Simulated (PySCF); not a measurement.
AsGa, triplet, geometry from GFN2-xTB (such geometries of metal compounds can be far from the true shape).

PySCF was given this input:
```python
from pyscf import gto, scf, dft, solvent

mol = gto.M(
    atom='''
Ga   -0.00000000   -0.00000000   -1.21454478
As    0.00000000    0.00000000    1.14093601
''',
    basis='def2-svp',
    spin=2,
    verbose=3,
)

mf = dft.UKS(mol)
mf.xc = 'pbe'
mf = mf.PCM()
mf.with_solvent.method = 'COSMO'
mf.with_solvent.eps = 78.3553
mf.kernel()
```

What does this run give for the Mulliken (on the basis functions themselves) charges in atom order, number of basis functions, nuclear repulsion energy, dipole moment, HOMO energy, <S^2>?


The Mulliken (on the basis functions themselves) charges in atom order is Ga1 0.22, As2 -0.22, the number of basis functions is 64 and the nuclear repulsion energy comes out as 229.8250 Eh. The dipole moment is 3.05 D, the HOMO energy is -4.56 eV and the <S^2> is 2.005.

These values belong to the state on which the SCF converged, which isn't shown to be the lowest.
